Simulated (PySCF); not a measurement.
C$_{4}$H$_{11}$Al (SMILES [CH3][AlH][CH](C)C), singlet, geometry from GFN2-xTB (such geometries of metal compounds can be far from the true shape); PySCF with TPSS/6-31G.

Starting point, a job that works:

PySCF was given this input:
```python
from pyscf import gto, scf, dft

mol = gto.M(
    atom='''
Al   -0.24910902   -0.22541818    1.01234110
H    -1.18658098   -1.39797787    1.41097880
C     0.11723947    1.22183194    2.32532615
H     1.18426199    1.46136517    2.41104898
H    -0.22201439    0.93332416    3.32780001
H    -0.38650158    2.16640573    2.08861440
C     0.44471674   -0.36775036   -0.88321673
C     0.34485368    0.94380049   -1.67728681
C    -0.37873862   -1.48081888   -1.55114719
H     1.50327386   -0.67779362   -0.92743275
H     0.74467582    0.82822280   -2.68624631
H    -0.69371918    1.26503910   -1.75914632
H     0.90331417    1.73655577   -1.17870988
H    -0.33104736   -2.39425517   -0.95250455
H    -0.01811609   -1.70588090   -2.55581126
H    -1.42755680   -1.18694775   -1.62107781
''',
    basis='6-31g',
    verbose=3,
)

mf = dft.RKS(mol)
mf.xc = 'tpss'
mf.kernel()
```

It converges to -401.45275 Eh.

Edit:
```diff
 mf = dft.RKS(mol)
-mf.xc = 'tpss'
+mf.xc = 'tpss,'
 mf.kernel()
```

Question: Predict the outcome of the edited job.

Answer: A comma was put behind the name, which keeps the exchange part alone. The run ends without an error, but with the wrong result: -399.86881 Eh against -401.45275 Eh for the correct input (993.9 kcal/mol). Signs: functional in use tpss, in place of tpss.

Edit:
```diff
 mf = dft.RKS(mol)
-mf.xc = 'tpss'
+mf.xc = ',tpss'
 mf.kernel()
```

Question: Predict the outcome of the edited job.

Answer: A comma was put ahead of the name, which keeps the correlation part alone. The run ends without an error, but with the wrong result: -359.36440 Eh against -401.45275 Eh for the correct input (42.09 Eh). Signs: functional in use ,tpss in place of tpss.
